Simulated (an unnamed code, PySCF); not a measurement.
Reaction R1 + R2 → P1, each structure at its B3LYP-D3(BJ)/def2-SVP stationary point, reached from a drawn start (curvature not checked).
R1: H9NSi3 (SMILES [SiH3]N([SiH3])[SiH3]), charge 0, multiplicity 1.
P1, H12N2Si3 (SMILES N.[SiH3]N([SiH3])[SiH3]) (charge 0, multiplicity 1):
```xyz
17

Si     0.051     0.641     0.204
N     -0.170    -1.047    -0.351
Si    -1.751    -1.605    -0.847
Si     1.205    -2.125    -0.396
H     -0.341     1.524    -0.927
H     -0.832     0.825     1.387
H      1.503     0.690     0.527
H     -2.704    -0.465    -0.694
H     -1.775    -2.054    -2.272
H     -2.239    -2.745    -0.012
H      1.817    -2.316     0.955
H      0.739    -3.453    -0.896
H      2.283    -1.628    -1.305
N      0.509     3.169     1.066
H     -0.346     3.729     1.051
H      0.861     3.199     2.024
H      1.191     3.661     0.487
```
R2: NH3 (SMILES N), charge 0, multiplicity 1.

P less R. No zero-point or thermal terms. One arrangement of each flexible species, with no search for the lowest. No counterpoise correction.

Frozen-core correlation throughout.

Run with the unnamed code (Gaussian orbitals); PySCF for the D3/D4 terms. Each number belongs to the level named beside it.

PBE/def2-TZVPPD gives -4.05 kcal/mol for the reaction energy.

Q: Predict the shift from PBE, with its sign, for: PBE-D3(BJ)/def2-TZVPPD, r2SCAN/def2-TZVPPD, B3LYP/def2-TZVPPD, wB97M-V/def2-TZVPPD, MP2/aug-cc-pV(T+d)Z, CCSD(T)/aug-cc-pV(D+d)Z.

A: PBE-D3(BJ)/def2-TZVPPD -1.43; r2SCAN/def2-TZVPPD -0.83; B3LYP/def2-TZVPPD 1.70; wB97M-V/def2-TZVPPD -1.35; MP2/aug-cc-pV(T+d)Z -0.94; CCSD(T)/aug-cc-pV(D+d)Z -1.21 kcal/mol. 1 of 6 lie above PBE; the widest gap is to B3LYP/def2-TZVPPD.

The unnamed code is a program for electronic structure.
